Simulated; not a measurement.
Results of a calculation; reference values are marked as such.
Ionisation ladder of bromine, from Br to Br21+. Each ion is in the ground configuration listed by NIST, and IE = E(next ion) - E(this ion). Level of theory: Dirac Kohn-Sham, PBE, spin-unpolarised, spherical densities, finite nucleus; open shells fill j = l - 1/2 first; Fermi nuclear charge, rms radius 4.1629 fm (a radial shooting solver on a logarithmic mesh with Libxc functionals).

species	configuration	IE, Delta-SCF (eV)	-e(HOMO) (eV)	HOMO	IE, NIST (eV)	kind	error (eV)
Br	[Ar] 3d10 4s2 4p5	12.346	7.675	4p3/2	11.814	exp.	+0.532
Br+	[Ar] 3d10 4s2 4p4	22.499	17.233	4p3/2	21.591	exp.	+0.908
Br2+	[Ar] 3d10 4s2 4p3	33.664	27.931	4p3/2	34.87	exp.	-1.207
Br3+	[Ar] 3d10 4s2 4p2	46.462	40.261	4p1/2	47.78	exp.	-1.320
Br4+	[Ar] 3d10 4s2 4p1	59.294	52.776	4p1/2	59.60	exp.	-0.301
Br5+	[Ar] 3d10 4s2	88.488	81.024	4s1/2	87.39	exp.	+1.098
Br6+	[Ar] 3d10 4s1	103.78	96.037	4s1/2	103.0	semi-emp.	+0.8
Br7+	[Ar] 3d10	192.55	175.44	3d5/2	192.6	exp.	-0.1
Br8+	[Ar] 3d9	228.08	210.00	3d5/2	224	theory	+4.1
Br9+	[Ar] 3d8	265.50	246.48	3d5/2	261	theory	+4.5
Br10+	[Ar] 3d7	304.73	284.82	3d5/2	301	theory	+3.7
Br11+	[Ar] 3d6	345.71	324.93	3d5/2	338	theory	+7.7
Br12+	[Ar] 3d5	388.40	366.78	3d5/2	393	theory	-4.6
Br13+	[Ar] 3d4	434.39	411.86	3d3/2	436	theory	-1.6
Br14+	[Ar] 3d3	480.53	457.19	3d3/2	481	theory	-0.5
Br15+	[Ar] 3d2	528.25	504.13	3d3/2	530	theory	-1.8
Br16+	[Ar] 3d1	577.50	552.62	3d3/2	577	theory	+0.5
Br17+	[Ar]	717.77	694.57	3p3/2	716	semi-emp.	+1.5
Br18+	[Ne] 3s2 3p5	764.67	741.10	3p3/2	761	semi-emp.	+3.7
Br19+	[Ne] 3s2 3p4	812.28	788.36	3p3/2	810	semi-emp.	+2.5
Br20+	[Ne] 3s2 3p3	860.51	836.30	3p3/2	870	semi-emp.	-9.5
Br21+	[Ne] 3s2 3p2	920.42	895.64	3p1/2	921	semi-emp.	-0.4

Reference values: NIST Atomic Spectra Database (exp. = measured, semi-emp. = semi-empirical, theory = theoretical value adopted there). Errors are taken from the NIST values before rounding. The ionisation energy per charge of the ion left behind rises most, in proportion, at Br7+ ([Ar] 3d10), from 14.826 to 24.069 eV. Against the entries that are not theoretical the mean signed error is +0.3 % and the largest +4.5 %. Spin polarisation and multiplet splitting are left out, so open shells lie too high by an amount that depends on their filling.

Beside tabulated values, note that spin-unpolarised runs miss the spin-polarisation part of the exchange energy of open shells.

Time and hardware: 23 timed runs behind this needed 0.06 to 3.8 s of wall time each (median 0.08 s), on one thread (processor not recorded).
